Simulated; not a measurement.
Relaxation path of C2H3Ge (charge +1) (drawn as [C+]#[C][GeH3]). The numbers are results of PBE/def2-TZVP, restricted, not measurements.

```xyz
6

C      1.2985     0.0302     0.0104
C      2.6098     0.0368     0.0267
Ge    -0.6120    -0.0023    -0.0288
H     -1.0701    -0.6737     1.3013
H     -1.1430     1.4454    -0.0696
H     -1.0831    -0.8366    -1.2400
```
Charge +1, spin multiplicity 1.

Energy above the end point at the optimiser's evaluations (trial steps that it rejected included):

(evaluation, kcal/mol): (1, 144.05); (4, 134.35); (6, 131.50); (9, 124.48); (11, 116.41); (14, 71.68); (16, 58.93); (19, 34.43); (21, 16.99); (24, 4.10); (26, 0.44); (29, 0.00)

Distances along the way (Å):

```csv
evaluation,C1–Ge3,Ge3–H5,C1–H5,C2–Ge3
1,1.91,1.54,2.82,3.22
6,1.94,1.59,2.47,2.94
12,1.97,1.89,1.50,2.77
17,1.92,2.59,1.12,2.41
23,2.76,3.71,1.09,1.84
29,3.05,4.13,1.08,1.83
```

Outcome: it rearranges (lost C1–Ge3, Ge3–H5; formed C1–H5, C2–Ge3); minimum (C2v). Another start of this set ends 37.8 kcal/mol lower at this level (bonds 1 C–C, 2 C–Ge, 3 C–H; Cs).
